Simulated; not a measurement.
Someone proposes this structure and relaxes it. Al2(mu-OH)2F4 (intended: bonds 4 Al–F, 4 Al–O, 2 H–O), positions of Al1 and F10 exchanged; pre-relaxed with GFN2-xTB. The geometry shown is the pre-relaxed one.

```xyz
10

Al    -0.6924    -0.4343    -0.8293
Al     0.8350     1.1254     0.7292
O     -1.7268    -1.4214    -0.0606
H     -2.3007    -1.8174     0.5743
F      1.8910     2.2184     0.1349
F     -0.5356    -0.2610    -2.4479
O      0.9941    -0.4518    -0.1142
H      1.7132    -1.0741    -0.2137
F      0.5552     0.8840     2.3221
F     -0.7331     1.2322    -0.0947
```
Charge 0, spin multiplicity 1.

### Question
Does this structure survive relaxation with PBE0/def2-SVP, restricted, and what comes out?

### Answer
After 26 energy evaluations the energy has fallen by 5.20 kcal/mol and it keeps the bonding that the shown geometry already has, which is not the intended one. The end point (C1): minimum.

Final geometry:
```xyz
10

Al    -0.7350    -0.4569    -0.7113
Al     0.9632     1.2079     0.7470
O     -1.6819    -1.5909     0.1010
H     -2.4987    -1.9822    -0.2083
F      1.8985     2.3303    -0.0236
F     -0.7962    -0.2302    -2.3533
O      0.9806    -0.4354    -0.0503
H      1.6128    -1.1557     0.0171
F      0.9751     1.1212     2.3971
F     -0.7185     1.1918     0.0845
```

Another start of this set ends 10.8 kcal/mol lower at this level (the intended structure, bonds 4 Al–F, 4 Al–O, 2 H–O; C2h). Bonds are judged by distance (1.2 times the sum of covalent radii, 1.32 for bridging hydrogen, 1.5 where pieces are held stiffly; atoms across a flat four-ring of two O, N, S or halogen bridges, and doubly bridged s-block atoms, are not joined).
